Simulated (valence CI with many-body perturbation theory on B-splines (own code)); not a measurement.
Fr⁴⁸⁺: key properties

Calculated by configuration interaction combined with many-body perturbation theory (CI+MBPT): three valence electrons over a frozen Dirac-Fock core [Kr], radial functions for each j: 7 s, 7 p, 8 d, 6 f, 4 g, 1 h, with the one-electron correlation potential Σ1, the two-electron term Σ2, the three-electron term Σ3, Breit, model QED; selected CI, second order for the rest, scaled by the run's own slope (own B-spline code, finite nucleus).

The last digits are not significant, and no measured levels were compared; by estimate large intervals hold to a few tenths of a per cent, small ones and those within an open d or f shell to about a per cent. The list stops below the first excitations out of the core.

Levels are named by their leading jj configuration (3d3/2^4 stands for four electrons in 3d with j = 3/2), which in mixed levels can hold well under half, so a name can repeat and another be missing.

Rates and lifetimes use the calculated energies. Strong lines usually hold to 10 to 20 %, long lifetimes can be off by a factor of two.

What is the ground level?

(4d3/2^3) J=3/2, composition 42 % 4d3 4F + 41 % 4d3 2D + 12 % 4d3 2P, g = 0.737.

How well does LS coupling describe the low levels?

Among the lowest 19 levels the leading LS term, summed over configurations, holds 57 % on average. For single configurations the figures are 57 % in LS and 99 % in jj coupling. Terms mix most in the J = 3/2 level at 342190 cm⁻¹, where the leading one holds 38 %.

What is the ionisation energy?

2633.6 eV; NIST lists 2631 ± 4 eV (theoretical).

Name the longest-lived excited levels whose lifetime is computed, and their main decay.

(4d3/2^2 4d5/2) J=9/2 at 362240 cm⁻¹ lives 4760 s, mostly by E2 to (4d3/2^2 4d5/2) J=5/2.

Cost: the calculation behind this took 42 s of wall time on one thread of Intel Xeon at 2.3 GHz. The host was shared with other jobs.
